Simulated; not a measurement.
Valence configurations of Am IV (all share [Rn]). Method: Dirac Kohn-Sham, PBE, spin-unpolarised, spherical densities, finite nucleus; open shells fill j = l - 1/2 first; Fermi nuclear charge, rms radius 5.9048 fm; computed with a radial shooting solver on a logarithmic mesh with Libxc functionals. Energies are relative to 5f6; eigenvalues in eV.

valence          E (eV)  e(5f5/2)  e(6d3/2)  e(7p1/2)  e(7s1/2)
5f6               0.000   -29.672         -         -         -
5f5 7s1           8.849   -35.729         -         -   -24.749
5f4 7p2          33.071   -43.853         -   -22.031         -
5f5.5 7p0.5       6.366   -33.083         -   -19.145         -
5f5.5 6d0.5       3.439   -31.633   -24.145         -         -
5f5 7p1          13.964   -36.595         -   -20.128         -
5f4.5 6d1 7p0.5  15.563   -37.190   -26.673   -19.762         -
5f4 7s2          22.087   -42.175         -         -   -26.612
5f5 6d1           7.498   -33.644   -24.886         -         -
5f4 6d1 7s1      19.622   -39.963   -27.817         -   -25.560

NIST lists [Rn] 5f6 as the ground configuration; this level of theory agrees among the configurations tried. The energies are those of spherical spin-averaged densities, not of single terms.

Time and hardware: 10 timed runs behind this needed 0.37 to 0.68 s of wall time each (median 0.41 s), on one thread (processor not recorded).
